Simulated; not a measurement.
Problem. These are the eigenvalues of the occupied orbitals of an atom or ion with whole-number occupations (eV). All-electron calculation, scalar-relativistic Kohn-Sham, exchange-only LDA, spin-polarised, spherical densities, point nucleus. Program: a radial shooting solver on a logarithmic mesh with Libxc functionals.

| orbital | eigenvalue |
|---|---|
| 1s up | -136377.2 |
| 1s down | -136377.2 |
| 2s up | -26654.67 |
| 2s down | -26653.07 |
| 2p up | -21702.81 |
| 2p down | -21701.37 |
| 3s up | -7332.907 |
| 3s down | -7331.987 |
| 3p up | -5979.734 |
| 3p down | -5978.770 |
| 3d up | -4928.453 |
| 3d down | -4927.141 |
| 4s up | -2387.511 |
| 4s down | -2385.881 |
| 4p up | -1944.878 |
| 4p down | -1943.218 |
| 4d up | -1543.590 |
| 4d down | -1541.657 |
| 4f up | -1134.269 |
| 4f down | -1132.298 |
| 5s up | -991.9758 |
| 5s down | -984.8132 |
| 5p up | -840.0675 |
| 5p down | -831.9623 |
| 5d up | -689.4369 |

Which element is it, and in what charge state? The configuration may be excited. Open shells, if any, are filled with parallel spins first.

Solution. Z = 98, californium, charge +25: Cf25+ in [Xe] 4f14 5d5. The list shows which subshells hold electrons but not how many an open one holds; the 1s level, -5011.8 hartree, gives Z - s = 100.1 by -(Z - s)^2/2, which with screening and relativity narrows Z to a few neighbours, and the depths of the outer levels then fix element, charge and occupations together.

The run behind this took 0.3 s of wall time on one thread (processor not recorded).
